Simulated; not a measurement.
Results of a calculation; reference values are marked as such.
Question: The mean radii <r> (bohr) of the occupied orbitals of an atom or ion are listed with their occupations. Level of theory: scalar-relativistic Kohn-Sham, PBE, spin-unpolarised, spherical densities, point nucleus (a radial shooting solver on a logarithmic mesh with Libxc functionals).

| orbital | occ. | <r> |
|---|---|---|
| 1s | 2 | 0.01026 |
| 2s | 2 | 0.04311 |
| 2p | 6 | 0.04307 |
| 3s | 2 | 0.1124 |
| 3p | 6 | 0.1216 |
| 3d | 10 | 0.1120 |
| 4s | 2 | 0.2401 |
| 4p | 6 | 0.2683 |
| 4d | 10 | 0.2770 |
| 4f | 14 | 0.2640 |
| 5s | 2 | 0.4770 |
| 5p | 6 | 0.5510 |
| 5d | 10 | 0.6251 |
| 6s | 2 | 0.9950 |
| 6p | 6 | 1.259 |
| 5f | 14 | 0.7755 |
| 7s | 2 | 2.678 |
| 6d | 7 | 1.989 |

Name the element and its charge.

Answer: Z = 109, meitnerium, charge 0: Mt in [Rn] 5f14 6d7 7s2. The 1s radius gives Z: for a bare nucleus <r> = (2 gamma + 1)/(2Z) with gamma = sqrt(1 - (Z/c)^2), 0.01015 bohr for Z = 109, and screening makes it slightly larger (0.01026 here). The occupations add up to 109, and the charge is Z minus that.

Cost: the run behind this took 0.32 s on one thread (processor not recorded).
